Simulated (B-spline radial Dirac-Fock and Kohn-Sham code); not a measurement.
# Elastic scattering of 4.07 keV positrons by atomic actinium

Level of theory: relativistic (Dirac) partial waves in the static field of the Dirac-Fock atom, without polarisation or absorption potentials; a radial atomic solver.

Input of the calculation (task.json; shells as n, l, electrons):

```json
{"items": [{
  "Z": 89,
  "q": 0,
  "cfg": [[1, 0, 2], [2, 0, 2], [2, 1, 6], [3, 0, 2], [3, 1, 6], [3, 2, 10], [4, 0, 2], [4, 1, 6], [4, 2, 10], [4, 3, 14], [5, 0, 2], [5, 1, 6], [5, 2, 10], [6, 0, 2], [6, 1, 6], [6, 2, 1], [7, 0, 2]],
  "A": 227,
  "rrms": 5.6697,
  "do": "elastic",
  "energies": [[4070.0, 1]],
  "theta": [5, 10, 15, 20, 25, 30, 35, 40, 45, 50, 55, 60, 65, 70, 75, 80, 85, 90, 95, 100, 105, 110, 115, 120, 125, 130, 135, 140, 145, 150, 155, 160, 165, 170, 175]
}]}
```

Command: `python xray2_run.py task.json out`

```csv
θ (°),dσ/dΩ (a₀²/sr)
5,56.3
10,8.01
15,2.42
20,1.05
25,0.554
30,0.326
35,0.206
40,0.139
45,0.0981
50,0.0721
55,0.0548
60,0.0428
65,0.0342
70,0.0279
75,0.0232
80,0.0196
85,0.0168
90,0.0145
95,0.0128
100,0.0113
105,0.0101
110,0.00912
115,0.00830
120,0.00762
125,0.00705
130,0.00657
135,0.00617
140,0.00584
145,0.00556
150,0.00533
155,0.00515
160,0.00500
165,0.00489
170,0.00481
175,0.00477
```

The total elastic cross section is 7.60 a₀², the first transport cross section 0.258 a₀² and the second, weighted with (3/2) sin²θ, 0.519 a₀². The mean deflection is ⟨1 − cos θ⟩ = 0.0340, and 0.68 % of the collisions scatter beyond 90°.

Phase shifts modulo π (rad) for κ = −1 to −5: 1.091, -0.880, -0.031, 0.586, 1.043.
